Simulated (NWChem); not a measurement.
GaNH₅F; SMILES of its parts N.[F][GaH2]

```xyz
8

Ga    -0.4349     0.2911     0.0000
H     -1.1390     0.3931     1.4118
H     -1.1390     0.3931    -1.4118
F      1.2577     0.9049     0.0000
N      0.3853    -1.7090     0.0000
H      1.3767    -1.4629     0.0000
H      0.1833    -2.2641    -0.8297
H      0.1833    -2.2641     0.8297
```
Atoms are numbered in this order, from 1.

Program: NWChem. All runs use the structure optimised with B3LYP/6-31G* (spherical d).

Question: Taking PBE0/def2-TZVPP as the yardstick, which of these has the fewest basis functions while keeping “highest occupied level (eV)” within 0.1 eV of it: PBE0/def2-SVP; PBE0/def2-TZVP; PBE0/def2-SVPD?

Answer: PBE0/def2-SVPD.
| level | basis functions | highest occupied level (eV) | relative time (rough) |
|---|---|---|---|
| PBE0/def2-SVP | 85 | -7.65 | 1 |
| PBE0/def2-SVPD | 121 | -7.87 | 3 |
| PBE0/def2-TZVP | 140 | -7.81 | 4 |
| PBE0/def2-TZVPP | 180 | -7.81 | 4 |

The yardstick is one finite set, not the basis-set limit.
